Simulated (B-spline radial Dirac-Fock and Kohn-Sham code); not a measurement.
## Diagram lines of Ac⁶³⁺

System: actinium as Ac⁶³⁺ in the configuration [Ar] 3d8.

The run's input, task.json:

```json
{"items": [{
  "Z": 89,
  "q": 63,
  "cfg": [[1, 0, 2], [2, 0, 2], [2, 1, 6], [3, 0, 2], [3, 1, 6], [3, 2, 8]],
  "A": 227,
  "rrms": 5.6697,
  "do": ["binding"]
}]}
```

Launch: `python xray_run.py task.json out`

Method: Dirac-Fock ΔSCF + Breit + QED. Computed with an atomic code on a B-spline grid. A line energy is the difference of two single-hole energies; the list is a selection of electric-dipole transitions between resolved j subshells. Correlation energy is missing from these numbers.

```csv
line,energy (eV),wavelength (Å)
Kβ1 (K-M3),103317.3,0.12000
Kβ3 (K-M2),102518.3,0.12094
Kα1 (K-L3),91004.1,0.13624
Kα2 (K-L2),87765.1,0.14127
Lβ3 (L1-M3),16293.4,0.76095
Lβ4 (L1-M2),15494.4,0.80019
Lη (L2-M1),14433.9,0.85898
Lℓ (L3-M1),11194.9,1.1075
```
